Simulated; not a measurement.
The numbers below are computed, except where a source is named.
Species: Ts-. Configuration: [Rn] 5f14 6d10 7s2 7p6.

Level of theory: scalar-relativistic Kohn-Sham, PBE, spin-unpolarised, spherical densities, finite nucleus; Fermi nuclear charge, rms radius 6.13 fm (estimated from 0.836 A^(1/3) + 0.57 fm); hard spherical wall at 3.5 bohr (a radial shooting solver on a logarithmic mesh with Libxc functionals).

Energy parts (hartree):
part                        energy
total                  -52886.3869
kinetic                 73106.3150
electron-nucleus      -143825.4811
Hartree                 18577.6761
exchange-correlation     -744.8969

Orbitals (lengths in bohr, moments of r in powers of bohr):
| orbital | occ. | eigenvalue (hartree) | <r> |
|---|---|---|---|
| 1s | 2 | -7983.761 | 0.008966 |
| 2s | 2 | -1662.797 | 0.03774 |
| 2p | 6 | -1205.187 | 0.03921 |
| 3s | 2 | -450.2197 | 0.09922 |
| 3p | 6 | -328.9371 | 0.1105 |
| 3d | 10 | -262.2120 | 0.1026 |
| 4s | 2 | -131.2565 | 0.2116 |
| 4p | 6 | -92.10457 | 0.2416 |
| 4d | 10 | -66.77849 | 0.2499 |
| 4f | 14 | -44.17349 | 0.2361 |
| 5s | 2 | -35.22631 | 0.4142 |
| 5p | 6 | -22.04595 | 0.4854 |
| 5d | 10 | -12.65560 | 0.5442 |
| 6s | 2 | -6.62626 | 0.8226 |
| 5f | 14 | -4.19073 | 0.6260 |
| 6p | 6 | -2.85917 | 1.029 |
| 6d | 10 | -0.25975 | 1.371 |
| 7s | 2 | -0.07355 | 1.816 |
| 7p | 6 | 0.73840 | 2.122 |
| 6f | 0 | 1.41866 | 2.026 |
| 7d | 0 | 1.63570 | 2.208 |

The highest occupied level is 7p at 20.093 eV. The pressure on the wall is 672 GPa. The density falls to 0.001 e/bohr^3 at r = 3.36 bohr. Summed over all electrons, <r^2> = 80.13 bohr^2, which gives a Langevin (diamagnetic) susceptibility term of -63.5 x 10^-6 cm^3/mol.

The calculation behind this needed 0.19 s of wall time on one thread (processor not recorded).
